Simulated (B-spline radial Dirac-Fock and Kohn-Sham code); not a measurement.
## Form factor and incoherent scattering function of Fm⁵⁸⁺

System: the Fm⁵⁸⁺ ion in the configuration [Kr] 4d6.

These are calculated numbers from a radial B-spline solver; the model is configuration-average Dirac-Fock orbitals. f₀ is the Fourier transform of the spherical electron density, S the Waller-Hartree incoherent function, and s = sin θ/λ.

```
s (Å⁻¹)      f₀       S
      0  42.000   0.000
   0.05  41.971   0.025
    0.1  41.886   0.099
   0.15  41.744   0.222
    0.2  41.546   0.392
   0.25  41.294   0.607
    0.3  40.990   0.866
   0.35  40.635   1.165
    0.4  40.232   1.502
   0.45  39.783   1.874
    0.5  39.291   2.276
    0.6  38.191   3.160
    0.7  36.958   4.125
    0.8  35.621   5.145
    0.9  34.208   6.195
      1  32.747   7.254
    1.1  31.266   8.306
    1.2  29.789   9.340
    1.4  26.934  11.326
    1.6  24.314  13.188
    1.8  22.008  14.926
      2  20.038  16.547
    2.5  16.406  20.100
      3  13.969  22.946
    3.5  12.033  25.209
      4  10.309  27.082
      5   7.533  30.118
      6   5.869  32.473
```

f₀ starts at the number of electrons, 42, and has fallen to half at s ≈ 1.90 Å⁻¹. The sum of ⟨r²⟩ over the electrons is 1.554 bohr².
